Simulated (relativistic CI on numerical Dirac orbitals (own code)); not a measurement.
At XXXV: q coefficients and field-shift factors

Computed by Dirac-Coulomb-Breit CI, orbitals from a KLI potential per configuration, derivatives by finite differences, unscaled Slater integrals, QED left out (own radial code, finite nucleus).

CI space (outside the closed core [Ar] 3d10 4p6 4d10): 4s2 4f5, 4s2 4f4 5s, 4s2 4f3 5s2, 4s 4f4 5s2. Levels of other configurations are missing.

With x = (α/α₀)² − 1 an excitation energy changes as ω = ω₀ + qx; K = 2q/ω₀ is the relative enhancement. Terms are leading LS components, so labels can repeat. The field-shift factor is F = δν/δ⟨r²⟩ for the transition from the lowest level.

Lowest level 4s2 4f5 6H°_5/2.

```tsv
Level	ω₀ (cm⁻¹)	q (cm⁻¹)	F (GHz/fm²)
4s2 4f5 6H°_7/2	38560.6	57650	3.89
4s2 4f5 6H°_5/2	52283.9	49180	3.61
4s2 4f5 6F°_3/2	56702.8	53680	3.93
4s2 4f5 6F°_1/2	63421.2	63170	4.58
4s2 4f5 6H°_9/2	64120.2	79710	5.56
4s2 4f5 2L°_15/2	78467.9	47350	4
4s2 4f5 6H°_11/2	78860.5	78220	5.72
4s2 4f5 6F°_7/2	81896.3	80210	5.85
4s2 4f5 6H°_13/2	86523.9	69610	5.37
4s2 4f5 6F°_9/2	100765.1	82530	6.29
4s2 4f5 6F°_5/2	109845.4	101300	7.47
4s2 4f5 4G°_11/2	116108.6	90820	7.01
4s2 4f5 6H°_15/2	117487.8	112300	8.3
4s2 4f5 4I°_9/2	119341.3	93720	7.21
4s2 4f5 4F°_3/2	121411.3	108500	8.06
4s2 4f5 4P°_5/2	123515.8	83330	6.65
4s2 4f5 4L°_13/2	123933.4	109000	8.19
4s2 4f5 4K°_11/2	124838.4	103100	7.84
4s2 4f5 4M°_17/2	134735.5	103700	8.09
4s2 4f5 2P°_1/2	135682.5	93690	7.42
4s2 4f5 4G°_7/2	137620.2	114100	8.64
4s2 4f5 6P°_3/2	141638.2	80050	6.75
4s2 4f5 2G°_7/2	148537.6	84930	7.14
```

At this charge energies of transitions that change n are usually good to better than 1 %, and those within a shell (Δn = 0) to a few per cent. Terms inside the open d or f shell come out 10 to 20 % too wide with unscaled integrals.

Question: Which transition from the lowest level has the largest |K|?

Answer: 4s2 4f5 6H°_7/2 at 38560.6 cm⁻¹, K = 2.99.
